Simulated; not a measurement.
The same substitution along the group B, Ga, In.

Program: an electronic-structure code. Geometries: PBE0-D4/def2-TZVP. ΔE: electronic, gas phase. CCSD(T)/CBS is the MP2 limit (def2-TZVPP, def2-QZVPP) plus CCSD(T) − MP2 in def2-TZVPP, frozen cores. DFT in def2-TZVPP. Elements past krypton have def2 core potentials. For Ga, In outer-core shells are correlated without core-valence functions, which leaves a few kJ/mol of doubt a bond. Scalar relativity is left out up to krypton. Each species was taken in one conformer, which may not be the lowest.

| reaction | PBE-D4 (kJ/mol) | MP2/CBS(def2) (kJ/mol) | r2SCAN-D4 (kJ/mol) | CCSD(T)/CBS(def2) (kJ/mol) |
| --- | --- | --- | --- | --- |
| `CB(F)[SiH3]` + `C[SiH](N)S` → `CN[SiH](C)S` + `FB[SiH3]` | 100 | 102 | 105 | 99 |
| `[CH3][Ga]([F])[SiH3]` + `C[SiH](N)S` → `CN[SiH](C)S` + `[F][GaH][SiH3]` | 79 | 92 | 83 | 86 |
| `[CH3][In]([F])[SiH3]` + `C[SiH](N)S` → `CN[SiH](C)S` + `[F][InH][SiH3]` | 69 | 84 | 72 | 76 |

Largest T1 diagnostic: 0.016, for `[F][InH][SiH3]`.

Wall times of runs on species here: PBE0-D4/def2-TZVP vibrational analysis (7 runs), 35 s to 4.4 min each. They ran on 2 to 4 threads of Arm Neoverse V1 (where recorded). Some shared hosts; development build.
